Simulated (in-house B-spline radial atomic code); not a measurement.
Spin-orbit splittings of orbital energies (j = l + 1/2 less j = l - 1/2) and ratios of mean radii (lower j over upper j) along the 83-electron series, configuration [Xe] 4f14 5d10 5f3 6s2. Computed with a B-spline radial code for spherical atoms: Dirac-Hartree-Fock, average of the configuration, finite nuclei.

For ions that NIST doesn't list, the configuration is carried over from the isoelectronic series.

```json
{"ion": "Db22+", "Z": "105", "splitting of 4d (eV)": "88.685", "radius ratio of 4d": "0.96298", "splitting of 5d (eV)": "23.144", "radius ratio of 5d": "0.96786", "splitting of 4f (eV)": "25.08", "radius ratio of 4f": "0.98179"}
{"ion": "Sg23+", "Z": "106", "splitting of 4d (eV)": "93.251", "radius ratio of 4d": "0.96236", "splitting of 5d (eV)": "24.722", "radius ratio of 5d": "0.96753", "splitting of 4f (eV)": "26.51", "radius ratio of 4f": "0.98148"}
{"ion": "Bh24+", "Z": "107", "splitting of 4d (eV)": "97.997", "radius ratio of 4d": "0.96173", "splitting of 5d (eV)": "26.373", "radius ratio of 5d": "0.96719", "splitting of 4f (eV)": "27.999", "radius ratio of 4f": "0.98118"}
{"ion": "Hs25+", "Z": "108", "splitting of 4d (eV)": "102.93", "radius ratio of 4d": "0.96109", "splitting of 5d (eV)": "28.1", "radius ratio of 5d": "0.96684", "splitting of 4f (eV)": "29.548", "radius ratio of 4f": "0.98086"}
{"ion": "Mt26+", "Z": "109", "splitting of 4d (eV)": "108.05", "radius ratio of 4d": "0.96044", "splitting of 5d (eV)": "29.906", "radius ratio of 5d": "0.96647", "splitting of 4f (eV)": "31.16", "radius ratio of 4f": "0.98055"}
{"ion": "Ds27+", "Z": "110", "splitting of 4d (eV)": "113.37", "radius ratio of 4d": "0.95978", "splitting of 5d (eV)": "31.791", "radius ratio of 5d": "0.96609", "splitting of 4f (eV)": "32.836", "radius ratio of 4f": "0.98022"}
{"ion": "Rg28+", "Z": "111", "splitting of 4d (eV)": "118.89", "radius ratio of 4d": "0.95912", "splitting of 5d (eV)": "33.758", "radius ratio of 5d": "0.96569", "splitting of 4f (eV)": "34.577", "radius ratio of 4f": "0.9799"}
{"ion": "Cn29+", "Z": "112", "splitting of 4d (eV)": "124.61", "radius ratio of 4d": "0.95844", "splitting of 5d (eV)": "35.81", "radius ratio of 5d": "0.96528", "splitting of 4f (eV)": "36.385", "radius ratio of 4f": "0.97957"}
{"ion": "Fl31+", "Z": "114", "splitting of 4d (eV)": "136.7", "radius ratio of 4d": "0.95707", "splitting of 5d (eV)": "40.177", "radius ratio of 5d": "0.96443", "splitting of 4f (eV)": "40.209", "radius ratio of 4f": "0.97889"}
{"ion": "Mc32+", "Z": "115", "splitting of 4d (eV)": "143.07", "radius ratio of 4d": "0.95637", "splitting of 5d (eV)": "42.496", "radius ratio of 5d": "0.96399", "splitting of 4f (eV)": "42.227", "radius ratio of 4f": "0.97854"}
{"ion": "Lv33+", "Z": "116", "splitting of 4d (eV)": "149.67", "radius ratio of 4d": "0.95567", "splitting of 5d (eV)": "44.909", "radius ratio of 5d": "0.96353", "splitting of 4f (eV)": "44.32", "radius ratio of 4f": "0.97819"}
{"ion": "Ts34+", "Z": "117", "splitting of 4d (eV)": "156.5", "radius ratio of 4d": "0.95495", "splitting of 5d (eV)": "47.418", "radius ratio of 5d": "0.96307", "splitting of 4f (eV)": "46.487", "radius ratio of 4f": "0.97784"}
{"ion": "Og35+", "Z": "118", "splitting of 4d (eV)": "163.57", "radius ratio of 4d": "0.95423", "splitting of 5d (eV)": "50.026", "radius ratio of 5d": "0.96259", "splitting of 4f (eV)": "48.731", "radius ratio of 4f": "0.97748"}
```

Question: With what power of Z does the column «splitting of 5d (eV)» change over this range?

Answer: A fit of the logarithm of its size against log Z from Z = 105 to 118 has slope 6.59. An unscreened hydrogenic electron would give 4 at low Z; screening makes the apparent power larger near the neutral end, and relativity raises it again at high Z.

Timing: 13 timed runs behind this took 0.63 to 2.2 s of wall time each (median 1.2 s), on one thread (processor not recorded).
